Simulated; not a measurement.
Reactions of Cl₂HOSc (`[OH][Sc]([Cl])[Cl]`).

Calculated with an electronic-structure code (gas phase, PBE0-D4/def2-TZVP geometries, no zero-point term in ΔE). CCSD(T)/CBS is the MP2 limit (def2-TZVPP, def2-QZVPP) plus CCSD(T) − MP2 in def2-TZVPP, frozen cores. This one scheme is used for every species. DFT in def2-TZVPP. For Br, Sc outer-core shells are correlated without core-valence functions, which leaves a few kJ/mol of doubt a bond. Scalar relativity is left out up to krypton. Each species was taken in one conformer, which may not be the lowest.

```json
{"reaction": "`[OH][Sc]([Cl])[Cl]` + CH₃OH → `C[O][Sc]([Cl])[Cl]` + H₂O", "ωB97X-V (kJ/mol)": "-9", "ωB97M-V (kJ/mol)": "-9", "PBE0-D4 (kJ/mol)": "-12", "CCSD(T)/CBS(def2) (kJ/mol)": "-16"}
{"reaction": "`[OH][Sc]([Cl])[Cl]` + `C[Si](C)(Cl)C#N` → `[CH3][Sc]([Cl])[Cl]` + `C[Si](O)(Cl)C#N`", "ωB97X-V (kJ/mol)": "102", "ωB97M-V (kJ/mol)": "98", "PBE0-D4 (kJ/mol)": "100", "CCSD(T)/CBS(def2) (kJ/mol)": "98"}
{"reaction": "`[OH][Sc]([Cl])[Cl]` + H–F → `[OH][Sc]([F])[Cl]` + HCl", "ωB97X-V (kJ/mol)": "-16", "ωB97M-V (kJ/mol)": "-12", "PBE0-D4 (kJ/mol)": "-7", "CCSD(T)/CBS(def2) (kJ/mol)": "-2"}
{"reaction": "`[OH][Sc]([Cl])[Cl]` + H₂O → `[OH][Sc]([OH])[Cl]` + HCl", "ωB97X-V (kJ/mol)": "40", "ωB97M-V (kJ/mol)": "41", "PBE0-D4 (kJ/mol)": "46", "CCSD(T)/CBS(def2) (kJ/mol)": "43"}
{"reaction": "`[OH][Sc]([Cl])[Cl]` + HCl → `[Cl][Sc]([Cl])[Cl]` + H₂O", "ωB97X-V (kJ/mol)": "-26", "ωB97M-V (kJ/mol)": "-28", "PBE0-D4 (kJ/mol)": "-34", "CCSD(T)/CBS(def2) (kJ/mol)": "-32"}
{"reaction": "`[OH][Sc]([Cl])[Cl]` + `F[Si](F)(Br)Br` → `[F][Sc]([Cl])[Cl]` + `O[Si](F)(Br)Br`", "ωB97X-V (kJ/mol)": "-15", "ωB97M-V (kJ/mol)": "-14", "PBE0-D4 (kJ/mol)": "-16", "CCSD(T)/CBS(def2) (kJ/mol)": "-6"}
{"reaction": "`[OH][Sc]([Cl])[Cl]` + H–F → `[F][Sc]([Cl])[Cl]` + H₂O", "ωB97X-V (kJ/mol)": "-48", "ωB97M-V (kJ/mol)": "-46", "PBE0-D4 (kJ/mol)": "-46", "CCSD(T)/CBS(def2) (kJ/mol)": "-38"}
{"reaction": "`[OH][Sc]([Cl])[Cl]` + CH₄ → `[CH3][Sc]([Cl])[Cl]` + H₂O", "ωB97X-V (kJ/mol)": "207", "ωB97M-V (kJ/mol)": "203", "PBE0-D4 (kJ/mol)": "199", "CCSD(T)/CBS(def2) (kJ/mol)": "199"}
{"reaction": "`[OH][Sc]([Cl])[Cl]` + NH₃ → `[NH2][Sc]([Cl])[Cl]` + H₂O", "ωB97X-V (kJ/mol)": "71", "ωB97M-V (kJ/mol)": "69", "PBE0-D4 (kJ/mol)": "65", "CCSD(T)/CBS(def2) (kJ/mol)": "67"}
{"reaction": "`[OH][Sc]([Cl])[Cl]` + NH₃ → `[NH2][Sc]([OH])[Cl]` + HCl", "ωB97X-V (kJ/mol)": "111", "ωB97M-V (kJ/mol)": "110", "PBE0-D4 (kJ/mol)": "112", "CCSD(T)/CBS(def2) (kJ/mol)": "110"}
```

Largest T1 diagnostic: 0.016, for `[OH][Sc]([F])[Cl]`.

Wall-clock times of runs on species here (2 to 12 atoms): PBE0-D4/def2-TZVPP single point (19 runs), 0.15 to 4.5 s each; B97M-V/def2-TZVPP single point (18 runs), 0.45 to 14 s each; wB97X-V/def2-TZVPP single point (19 runs), 0.4 to 12 s each; MP2/def2-QZVPP single point (13 runs), 3.2 to 34 s each; PBE0-D4/def2-TZVP relaxation (19 runs), 0.65 to 57 s each; PBE0-D4/def2-TZVP vibrational analysis (18 runs), 0.8 s to 4.1 min each. They ran on 2 to 4 threads of various AMD EPYC and Arm Neoverse processors (where recorded). Some hosts were shared, and the program was a development build.
